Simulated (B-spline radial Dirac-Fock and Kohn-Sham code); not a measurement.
Z = 111 (roentgenium), transition energy 318 keV. Level of theory: a Dirac-Hartree-Slater potential of the neutral atom with a Latter tail (no hole, which puts coefficients of high multipoles low close above an edge), finite nucleus with surface currents; a radial B-spline solver. Subshells that would emit electrons below 1 keV are left out.

Question: A pure transition shows α(K) = 0.195, L1/L2 = 0.177 and L1/L3 = 1.23. What is its multipolarity?
A. E2
B. E4
C. M4
D. M3
E. M1
F. E1
G. M2
H. E3

Answer: H. For comparison, α(K), L1/L2, L1/L3 are E1 0.0399, 1.84, 4.88; E2 0.0992, 0.246, 1.14; E4 0.323, 0.150, 1.19; M1 3.74, 4.76, 534; M2 6.82, 4.95, 12.6; M3 8.86, 3.91, 2.31; M4 11.2, 3.20, 0.938.

Values without a named source are computed, but for edge energies of neutral atoms, which are taken from tables.
